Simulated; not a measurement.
Values are calculated unless marked as measured or tabulated.
Charge is removed step by step from the 7s level of neutral nobelium, starting from [Rn] 5f14 7s2. Code: a radial shooting solver on a logarithmic mesh with Libxc functionals. Model: scalar-relativistic Kohn-Sham, BLYP, spin-unpolarised, spherical densities, point nucleus.

removed (e)  E - E(0) (eV)  eigenvalue (eV)  E minus straight line (eV)
0                    0.000           -4.065                       0.000
0.25                 1.185           -5.435                      -0.539
0.5                  2.720           -6.866                      -0.728
0.75                 4.619           -8.350                      -0.553
1                    6.896           -9.884                       0.000

Removing the whole electron costs 6.896 eV by Delta-SCF, against 4.065 eV from minus the eigenvalue at the starting occupation. Slater's transition state (half an electron removed) gives 6.866 eV. Integrating minus the eigenvalue over the occupation (Janak's theorem) gives 6.902 eV. In this scalar-relativistic scheme the density is built from large components alone, so the theorem holds only approximately. The mean slope of the eigenvalue, de/dn, is 5.82 eV per electron. Ionisation energy of No in the NIST Atomic Spectra Database: 6.626 eV (measured).

Beside tabulated values, note that spin-unpolarised runs miss the spin-polarisation part of the exchange energy of open shells, and scalar-relativistic runs lack spin-orbit coupling.

Cost: 5 timed runs behind this took 0.11 to 0.13 s of wall time each (median 0.12 s), on one thread (processor not recorded).
